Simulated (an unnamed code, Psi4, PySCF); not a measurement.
Donor–acceptor adduct: BFH2 (SMILES BF) (first 4 atoms) with NH3 (SMILES N); geometry from B3LYP-D3(BJ)/def2-TZVP, rigid monomers moved along the line of their centres of mass till B1···N5 is 2.31 Å.
(charge 0, multiplicity 1):
```xyz
8

B     -0.1265    -0.3731     1.4373
F      0.9369     0.3792     0.9221
H     -1.2210     0.0935     1.2095
H     -0.0257    -1.5662     1.2531
N     -0.0737    -0.2741     3.7469
H     -0.1239     0.7093     4.0010
H      0.8335    -0.6297     4.0378
H     -0.7980    -0.7781     4.2505
```

| level | interaction energy (meV) | minus MP2/CBS(aug-cc-pVDZ, aug-cc-pVTZ) + ΔCCSD(T)/aug-cc-pVDZ | cost |
|---|---|---|---|
| HF/3-21G (no counterpoise) | -1270.5 | -434.0 | - |
| HF/6-31G* (no counterpoise) | -875.4 | -38.8 | - |
| PBE/def2-TZVPPD | -892.4 | -55.8 | ×1 |
| PBE-D3(BJ)/def2-TZVPPD | -933.7 | -97.2 | ×1 |
| r2SCAN/def2-TZVPPD | -929.6 | -93.1 | ×2 |
| B3LYP/6-31G* | -886.9 | -50.4 | - |
| B3LYP/6-31G* (no counterpoise) | -974.8 | -138.3 | - |
| B3LYP/def2-TZVPPD | -806.0 | 30.6 | ×2 |
| PBE0/def2-TZVPPD | -892.5 | -55.9 | ×2 |
| PBE0-D3(BJ)/def2-TZVPPD | -928.9 | -92.4 | ×2 |
| M06-2X/6-31G* (no counterpoise) | -1047.1 | -210.5 | - |
| wB97X-V/def2-TZVPPD | -871.7 | -35.2 | ×4 |
| wB97M-V/def2-TZVPPD | -876.3 | -39.7 | ×4 |
| MP2/6-31G* | -862.8 | -26.3 | - |
| MP2/aug-cc-pVDZ | -809.5 | 27.0 | - |
| MP2/aug-cc-pVTZ | -841.0 | -4.4 | ×4 |
| MP2/CBS(aug-cc-pVDZ, aug-cc-pVTZ) | -851.0 | -14.5 | - |
| CCSD(T)/aug-cc-pVDZ | -795.0 | 41.5 | ×5 |
| MP2/CBS(aug-cc-pVDZ, aug-cc-pVTZ) + ΔCCSD(T)/aug-cc-pVDZ | -836.6 | 0.0 | ×9 |
| SAPT0/jun-cc-pV(D+d)Z | -883.1 | -46.5 | - |

 The comparison column counts from a level with limits of its own.

The rows run from -1270.5 (HF/3-21G (no counterpoise)) to -795.0 meV (CCSD(T)/aug-cc-pVDZ). From aug-cc-pVDZ to aug-cc-pVTZ MP2 changes by -31.5. The dispersion term adds -41.4 in PBE-D3(BJ), -36.5 in PBE0-D3(BJ). The 6 functionals in def2-TZVPPD without D3 or D4 span 123.6, from r2SCAN to B3LYP.

Counterpoise-corrected where a basis set is named; no monomer relaxation. Rows marked so take none.

Correlated levels freeze the cores. CBS(a, b) extrapolates the correlation energy as X⁻³ and adds the Hartree–Fock energy of set b. Rows in 3-21G, 6-31G* carry no dispersion term and start afresh at each structure (6-31G* with six Cartesian d functions). MP2/6-31G* freezes PySCF's default core.

Codes used: unnamed code; Psi4 for SAPT; PySCF for 3-21G rows, 6-31G* rows, the dispersion terms. Values without a source in brackets are computed.

Costs are rough ratios of core time to PBE/def2-TZVPPD (about 2.7 s over the structures, on one shared machine); a dash marks a level with no comparable run of its own.
